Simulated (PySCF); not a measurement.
Spectrum to structure. Method: PySCF, TDDFT PBE0/def2-SVPD, vertical, gas phase, core orbitals frozen in the response. Geometries: GFN2-xTB, one conformer each.

```json
{"state": "S1", "ν̃ (cm⁻¹)": "38890", "f": "0.114", "main configurations (H = HOMO, L = LUMO)": "H→L (48%), H→L+1 (37%), H-1→L (11%)"}
{"state": "S2", "ν̃ (cm⁻¹)": "41280", "f": "0.277", "main configurations (H = HOMO, L = LUMO)": "H→L (48%), H→L+1 (31%), H-1→L (20%)"}
{"state": "S3", "ν̃ (cm⁻¹)": "49040", "f": "0.225", "main configurations (H = HOMO, L = LUMO)": "H-1→L (61%), H→L+1 (28%)"}
{"state": "S4", "ν̃ (cm⁻¹)": "52100", "f": "0.0048", "main configurations (H = HOMO, L = LUMO)": "H→L+2 (98%)"}
{"state": "S5", "ν̃ (cm⁻¹)": "53190", "f": "0.138", "main configurations (H = HOMO, L = LUMO)": "H-2→L (61%), H-1→L+1 (26%), H→L+4 (10%)"}
{"state": "S6", "ν̃ (cm⁻¹)": "54060", "f": "0.254", "main configurations (H = HOMO, L = LUMO)": "H-1→L+1 (49%), H→L+4 (41%)"}
{"state": "S7", "ν̃ (cm⁻¹)": "55090", "f": "0.0006", "main configurations (H = HOMO, L = LUMO)": "H→L+3 (97%)"}
{"state": "S8", "ν̃ (cm⁻¹)": "56980", "f": "0.0000", "main configurations (H = HOMO, L = LUMO)": "H→L+5 (95%)"}
```

Triplets computed (Tamm–Dancoff): 3.16, 4.24, 4.48 eV.

Problem. Which structure fits? All have the formula C8H7F.
A. `F[C@@]12C=C[C@H]3C=C[C@@H]1[C@H]32`
B. `C=Cc1ccc(F)cc1`
C. `F[C@@]12[C@H]3C=C[C@@H]1[C@@H]2C=C3`

Solution. B. Its S1, at 4.82 eV, is the lowest among the candidates; the nearest of the others has S1 at 5.43 eV. S1 is HOMO→LUMO (48%), HOMO→LUMO+1 (37%), HOMO-1→LUMO (11%). Löwdin shares by element: HOMO carbon 62% or more (atoms not listed hold the other 38%); LUMO carbon 58% or more (atoms not listed hold the other 42%). At the same level the other candidates give, for their lowest levels:
- `F[C@@]12[C@H]3C=C[C@@H]1[C@@H]2C=C3`: 5.52 eV (f 0.034); 5.74 eV (f 0.004); 6.50 eV (f 0.007); 6.52 eV (f 0.137); 6.53 eV (f 0.066); T1 3.87 eV; HOMO -6.70, LUMO -0.20 eV
- `F[C@@]12C=C[C@H]3C=C[C@@H]1[C@H]32`: 5.43 eV (f 0.035); 5.55 eV (f 0.032); 6.24 eV (f 0.049); 6.41 eV (f 0.109); 6.51 eV (f 0.019); T1 3.79 eV; HOMO -6.74, LUMO -0.32 eV

Conformer computed: `[CH2:1]=[CH:2][c:3]1[cH:4][cH:5][c:6]([F:7])[cH:8][cH:9]1`: C1–C2–C3–C4 180°.

Cost: 3 timed runs behind this (TDDFT PBE0/def2-SVPD; inputs of 16 atoms) took 52 s to 2 min of wall time each, on one thread of Arm Neoverse V1 (where recorded). Some hosts were shared with other jobs, which can slow a run.
